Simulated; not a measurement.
All-electron atom: Ds I in [Rn] 5f14 6d8 7s1 6f1 (a chosen configuration; the ground configuration is not known).

Calculated with a radial shooting solver on a logarithmic mesh with Libxc functionals: scalar-relativistic Kohn-Sham, SCAN, spin-polarised, spherical densities, finite nucleus; open shells are filled with parallel spins first (spin-orbit coupling, left out, can overturn this in heavy ions); meta-GGA in the generalised Kohn-Sham scheme; Fermi nuclear charge, rms radius 6.05 fm (estimated from 0.836 A^(1/3) + 0.57 fm).

Energy parts (hartree):
| part | energy |
|---|---|
| total | -44680.6828 |
| kinetic | 58220.2688 |
| electron-nucleus | -118231.9381 |
| Hartree | 15990.9810 |
| exchange-correlation | -659.9944 |

Orbitals (lengths in bohr, moments of r in powers of bohr; <r^-3> diverges for s and p1/2; r(90%) holds 90 % of the orbital's charge):
orbital  occ.  eigenvalue (hartree)  r(90%)       <r^4>      <r^2>     <r^-3>
1s up       1             -6728.904  0.0193   6.992e-08  0.0001500          -
1s down     1             -6728.902  0.0193   6.992e-08  0.0001500          -
2s up       1             -1359.296  0.0674   8.608e-06   0.002184          -
2s down     1             -1359.294  0.0674   8.608e-06   0.002184          -
2p up       3             -1034.529  0.0700  0.00001010   0.002232     106500
2p down     3             -1034.526  0.0700  0.00001010   0.002232     106500
3s up       1             -363.1467   0.164   0.0003054    0.01417          -
3s down     1             -363.1458   0.164   0.0003054    0.01417          -
3p up       3             -276.0661   0.180   0.0004420    0.01679      27830
3p down     3             -276.0650   0.180   0.0004420    0.01679      27830
3d up       5             -220.9330   0.171   0.0003559    0.01432       2503
3d down     5             -220.9310   0.171   0.0003559    0.01432       2503
4s up       1             -102.9952   0.339    0.005725    0.06342          -
4s down     1             -102.9922   0.339    0.005725    0.06342          -
4p up       3             -74.75587   0.381    0.009102    0.07937       8014
4p down     3             -74.75361   0.381    0.009101    0.07937       8014
4d up       5             -53.67228   0.402     0.01112    0.08575      679.0
4d down     5             -53.66932   0.402     0.01112    0.08575      679.0
4f up       7             -33.84346   0.396     0.01029    0.07810      158.8
4f down     7             -33.84024   0.396     0.01029    0.07810      158.8
5s up       1             -26.26634   0.661     0.08487     0.2477          -
5s down     1             -26.26012   0.661     0.08490     0.2477          -
5p up       3             -16.97346   0.765      0.1516     0.3286       2234
5p down     3             -16.96933   0.765      0.1515     0.3286       2233
5d up       5              -9.35466   0.882      0.2647     0.4247      167.0
5d down     5              -9.34975   0.882      0.2640     0.4243      167.1
6s up       1              -4.63611    1.38       1.612      1.069          -
6s down     1              -4.60671    1.38       1.603      1.066          -
5f up       7              -2.38085    1.14      0.7524     0.6608      27.32
5f down     7              -2.36916    1.14      0.7408     0.6568      27.42
6p up       3              -2.26745    1.76       4.236      1.701      405.2
6p down     3              -2.22699    1.76       4.243      1.700      407.3
7s up       1              -0.56703    3.58       70.96      6.906          -
6d up       5              -0.52450    2.78       26.10      3.888      15.93
6d down     3              -0.47285    2.76       25.88      3.845      16.26
6f up       1              -0.01554    25.0      165800      347.6  0.0004598

The highest occupied level is 6f up at -0.423 eV. The density falls to 0.001 e/bohr^3 at r = 4.10 bohr. Spin moment in Bohr magnetons: 4. Summed over all electrons, <r^2> = 416.6 bohr^2, which gives a Langevin (diamagnetic) susceptibility term of -330 x 10^-6 cm^3/mol. The spin density at the nucleus is 1389 e/bohr^3 (1s 4, 2s 0, 3s 4, 4s 10, 5s 10, 6s -79, 7s 1439). The electron density at the nucleus is 3.361e+07 e/bohr^3 (large components only).

Empty levels of this run are not shown, since the potential may be unsettled where no density lies.

The run behind this took 0.5 s on one thread (processor not recorded).
